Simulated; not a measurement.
A set of 12 reactions (hydrogenolysis), with CCSD(T)/CBS values in kJ/mol:

```
                                               reaction     ΔE
                `OB(S)O[SiH3]` + H₂ → `OBS` + `O[SiH3]`   98.7
     `C[Si]1([SiH3])CC1` + H₂ → `[SiH3][SiH]1CC1` + CH₄  -26.6
    `[SiH3][O][InH][Cl]` + H₂ → `[SiH3][O][InH2]` + HCl  103.2
 `CC(C)[Si](F)(F)C(C)C` + H₂ → `CC(C)[SiH](F)F` + `CCC`  -18.4
                `FC(F)C[SiH3]` + H₂ → `FCC[SiH3]` + H–F  -60.0
  `N[SiH2]/C=C/[SiH3]` + H₂ → `[SiH3]/C=C/[SiH3]` + NH₃   29.1
`C=[CH][GeH]([Cl])[Cl]` + H₂ → `[Cl][GeH2][Cl]` + `C=C`  -14.6
                  `FC(F)C[SiH3]` + H₂ → `CC(F)F` + SiH₄  -30.5
       `C[CH](F)[InH][F]` + H₂ → `F[CH2][InH][F]` + CH₄  -53.6
 `F[CH]1O[CH2][GaH]1` + H₂ → `[CH2]1O[CH2][GaH]1` + H–F  -77.0
         `[SiH3][SiH](Cl)Br` + H₂ → `Cl[SiH2]Br` + SiH₄  -17.0
            `BC[CH2][GaH2]` + H₂ → `BC` + `[CH3][GaH2]`  -73.4
```

Computed with an electronic-structure code on PBE0-D4/def2-TZVP structures; ΔE is electronic, products minus reactants. CCSD(T)/CBS adds triple-zeta CCSD(T) − MP2 to the extrapolated MP2 energy (def2 sets, frozen cores). This one scheme is used for every species. Double bonds are as drawn, so ΔE can hold a change between cis and trans. DFT in def2-TZVPP. Elements past krypton have def2 core potentials. For Br, Ga, Ge, In outer-core shells are correlated without core-valence functions, which leaves a few kJ/mol of doubt a bond. Scalar relativity is left out up to krypton. One conformer a species, not always the lowest. Close contacts that the SMILES don't draw, and that count in the energies: Ga···O 2.45 Å in `F[CH]1O[CH2][GaH]1`; Ga···O 2.46 Å in `[CH2]1O[CH2][GaH]1`.

(1) Give the mean, mean absolute and largest difference (level minus CCSD(T)/CBS, kJ/mol) for: PBE-D4, r2SCAN-D4, PBE0-D4, ωB97M-V, B2PLYP, PBE, PBE0, MP2/def2-TZVPP, SCS-MP2/def2-TZVPP, CCSD(T)/def2-TZVPP, MP2/def2-QZVPP, HF/CBS(def2), MP2/CBS(def2), CCSD/CBS(def2). (Best estimate.)

The largest T1 diagnostic in the set is 0.015, for `[SiH3][O][InH2]` (customary mark 0.02).

CCSD(T)/CBS is a level of theory with its own doubt, and the functionals carry their triple-zeta basis error, so these figures describe this set and don't rank the functionals.

Results:

(1) The calculation gave: 
| level | mean | mean absolute | largest |
| --- | --- | --- | --- |
| PBE-D4 | 3.8 | 5.9 | 18.3 |
| r2SCAN-D4 | 4.2 | 4.9 | 19.0 |
| PBE0-D4 | 0.0 | 3.8 | 8.2 |
| ωB97M-V | 0.5 | 4.3 | 12.6 |
| B2PLYP | -5.5 | 8.0 | -13.9 |
| PBE | -2.6 | 8.7 | 17.0 |
| PBE0 | -5.7 | 8.1 | -13.7 |
| MP2/def2-TZVPP | 2.0 | 3.0 | 7.8 |
| SCS-MP2/def2-TZVPP | -2.7 | 3.3 | -10.7 |
| CCSD(T)/def2-TZVPP | -1.6 | 3.0 | -7.4 |
| MP2/def2-QZVPP | 2.9 | 4.2 | 7.9 |
| HF/CBS(def2) | -20.4 | 21.0 | -41.0 |
| MP2/CBS(def2) | 3.6 | 5.4 | 9.1 |
| CCSD/CBS(def2) | -4.5 | 4.5 | -7.0 |

Wall times of runs on species here (2 to 23 atoms): PBE-D4/def2-TZVPP single point (33 runs), 0.1 to 9.5 s each on 2 to 4 threads, plus one NVIDIA H100 GPU for 2 of the runs; CCSD(T)/def2-QZVPP single point (9 runs), 0.15 s to 1.9 min each on 2 threads, plus one NVIDIA H100 GPU for 3 of the runs; MP2/def2-QZVPP single point (24 runs), 4.2 to 35 s each on 2 to 4 threads, plus one NVIDIA H100 GPU for 2 of the runs; PBE0-D4/def2-TZVP vibrational analysis (31 runs), 0.15 s to 3.6 min each on 2 to 4 threads, plus one NVIDIA H100 GPU for 2 of the runs. They ran on various AMD EPYC, Arm Neoverse and Intel Xeon processors (where recorded). Some hosts and some GPUs were shared with other jobs. The program was a development build.
